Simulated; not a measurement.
Input (B3LYP-D3(BJ)/def2-TZVP):

Input:
```yaml
crystal:
  periodic: [false, false, false]
  atoms:
    - {symbol: Ta, position_ang: [0.24032368, -0.23822155, 0.34363792]}
    - {symbol: F, position_ang: [1.75625722, -0.23785411, -0.60794346]}
    - {symbol: F, position_ang: [-1.10887093, -0.37994430, 1.51056429]}
    - {symbol: F, position_ang: [-0.94892551, 0.77319047, -1.20013326]}
basis:
  gaussian:
    orbitals: def2-TZVP
hamiltonian:
  xc: b3lyp
  dispersion: d3bj
magnetization: {spin_polarized: true, initial_magnetization: 2}
relax: {f_tol: 0.002, max_steps: 150}
```

End of the output:

```
relax step   8: F+E_penalty+E_count = -9710.61086474 eV  Δ(F+E_penalty+E_count) = +9.784e-5 eV  max|allowed force component| = 2.077e-2 eV/Å  Δτ_max = 0.0113 Å  (40 SCF iters, rejected (line search))
these checks for a lower state are left out or cut short: starts, cluster_reference, orbital_swaps, neighbouring_geometries, increment
integrals: 0.04 GiB planned
842 factors; their error is unknown
mean field: 0.55 GiB planned
mean field -9710.52514825 eV, -356.8552171677 hartree, gradient 2.7e-5 eV, S^2 2.002303; 0 other end points of the search recorded, 0 dependent functions left out
the calculation of the forces begins
reference -9710.52539112 eV, -356.8552260930 hartree; 21, 19 occupied and 112, 114 virtual orbitals, 842 factors
relax step   9: F+E_penalty+E_count = -9710.61101491 eV  Δ(F+E_penalty+E_count) = -5.232e-5 eV  max|allowed force component| = 6.382e-3 eV/Å  Δτ_max = 0.0020 Å  (43 SCF iters, accepted)
these checks for a lower state are left out or cut short: starts, cluster_reference, orbital_swaps, neighbouring_geometries, increment
integrals: 0.04 GiB planned
842 factors; their error is unknown
mean field: 0.55 GiB planned
mean field -9710.52514759 eV, -356.8552171437 hartree, gradient 1.1e-5 eV, S^2 2.002302; 0 other end points of the search recorded, 0 dependent functions left out
the calculation of the forces begins
reference -9710.52539048 eV, -356.8552260696 hartree; 21, 19 occupied and 112, 114 virtual orbitals, 842 factors
relax step  10: F+E_penalty+E_count = -9710.61101769 eV  Δ(F+E_penalty+E_count) = -2.781e-6 eV  max|allowed force component| = 6.561e-4 eV/Å  Δτ_max = 0.0005 Å  (46 SCF iters, accepted)
integrals: 0.04 GiB planned
842 factors; their error is unknown
mean field: 0.55 GiB planned
mean field evaluation 96: about -9710.4935 eV, gradient 8.5e-2 eV
mean field -9710.52514759 eV, -356.8552171437 hartree, gradient 2.0e-5 eV, S^2 2.002302; 3 other end points of the search recorded, 0 dependent functions left out
the calculation of the forces begins
reference -9710.52539048 eV, -356.8552260696 hartree; 21, 19 occupied and 112, 114 virtual orbitals, 842 factors
Total energy: -9710.61126058 eV, -356.8583817376 hartree
Atom 0 at     0.067095    -0.091498     0.120118 Å, force    -0.000656    -0.000103     0.000601 eV/Å
Atom 1 at     1.834934    -0.318948    -0.473737 Å, force     0.000382    -0.000041    -0.000130 eV/Å
Atom 2 at    -0.998090    -0.460277     1.622916 Å, force     0.000304     0.000103    -0.000407 eV/Å
Atom 3 at    -0.965154     0.787894    -1.223172 Å, force    -0.000030     0.000042    -0.000064 eV/Å
Dipole moment:     0.130252    -0.112281     0.172491 e Å
```

This is an excited triplet: at this geometry the singlet lies 0.33 eV lower at RI-MP2/CBS(def2-TZVPPD,def2-QZVPPD)+[CCSD(T)-MP2]/def2-SVPD.
